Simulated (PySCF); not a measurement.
Isomers of C3H10BN.

All values: CAM-B3LYP/def2-SVPD (PySCF) at PBE0-D3(BJ)/def2-SVP geometries, gas phase, one conformer each. Core orbitals are frozen in the response; Δα² is half the sum of the squared differences of the principal polarisabilities.

**Question.** Rank by vertical ionisation energy (ΔSCF), lowest first.
A. `[CH3:1][CH2:2][CH2:3][BH:4][NH2:5]` with C1–C2–C3–B4 180°, C2–C3–B4–N5 0°
B. `[CH2:1]=[CH:2][BH2-:3][NH2+:4][CH3:5]` with C1–C2–B3–N4 0°, C2–B3–N4–C5 179°
C. `[BH2:1][NH:2][CH2:3][CH2:4][CH3:5]` with B1–N2–C3–C4 -113°, N2–C3–C4–C5 -179°
D. `CNB(C)C`
E. `[BH3-:1][NH2+:2][CH:3]1[CH2:4][CH2:5]1` with B1–N2–C3–C4 -86°

**Answer.** B (8.75 eV), D (9.56 eV), C (10.02 eV), E (10.22 eV), A (10.54 eV).

**Question.** Rank by HOMO energy, lowest first.
A. `[BH3-:1][NH2+:2][CH:3]1[CH2:4][CH2:5]1` with B1–N2–C3–C4 -86°
B. `[CH3:1][CH2:2][CH2:3][BH:4][NH2:5]` with C1–C2–C3–B4 180°, C2–C3–B4–N5 0°
C. `[BH2:1][NH:2][CH:3]([CH3:4])[CH3:5]` with B1–N2–C3–C4 117°
D. `[CH2:1]=[CH:2][BH2-:3][NH2+:4][CH3:5]` with C1–C2–B3–N4 0°, C2–B3–N4–C5 179°
E. `CNB(C)C`

**Answer.** B (-9.70 eV), C (-9.27 eV), A (-9.11 eV), E (-8.75 eV), D (-7.89 eV).

All values together:

| SMILES | μ (D) | HOMO (eV) | LUMO (eV) | α (Å³) | Δα (Å³) | ΔSCF removal energy (eV) |
| --- | --- | --- | --- | --- | --- | --- |
| CCCBN | 1.48 | -9.70 | 1.07 | 9.13 | 2.54 | 10.54 |
| BNCCC | 2.10 | -9.23 | 1.25 | 9.33 | 3.28 | 10.02 |
| BNC(C)C | 2.07 | -9.27 | 1.15 | 9.30 | 2.40 | 10.02 |
| CNB(C)C | 1.32 | -8.75 | 0.95 | 9.16 | 2.84 | 9.56 |
| C=C[BH2-][NH2+]C | 4.79 | -7.89 | 0.64 | 9.78 | 3.17 | 8.75 |
| [BH3-][NH2+]C1CC1 | 5.49 | -9.11 | 0.79 | 9.26 | 1.83 | 10.22 |

Conformers: `[CH3:1][CH2:2][CH2:3][BH:4][NH2:5]` with C1–C2–C3–B4 180°, C2–C3–B4–N5 0°; `[BH2:1][NH:2][CH2:3][CH2:4][CH3:5]` with B1–N2–C3–C4 -113°, N2–C3–C4–C5 -179°; `[BH2:1][NH:2][CH:3]([CH3:4])[CH3:5]` with B1–N2–C3–C4 117°; `[CH2:1]=[CH:2][BH2-:3][NH2+:4][CH3:5]` with C1–C2–B3–N4 0°, C2–B3–N4–C5 179°; `[BH3-:1][NH2+:2][CH:3]1[CH2:4][CH2:5]1` with B1–N2–C3–C4 -86°.

**Question.** By how much does the ΔSCF value exceed −ε(HOMO) over the species that have both?

**Answer.** By 0.75 to 1.10 eV, 0.86 eV on average, over 6 species.

Time and hardware: 6 timed runs behind this (TDDFT CAM-B3LYP/def2-SVPD; inputs of 15 atoms) needed 33 s to 3.9 min of wall time each (median 90 s), on one thread of Arm Neoverse N1 or Arm Neoverse V2. The hosts were shared with other jobs.
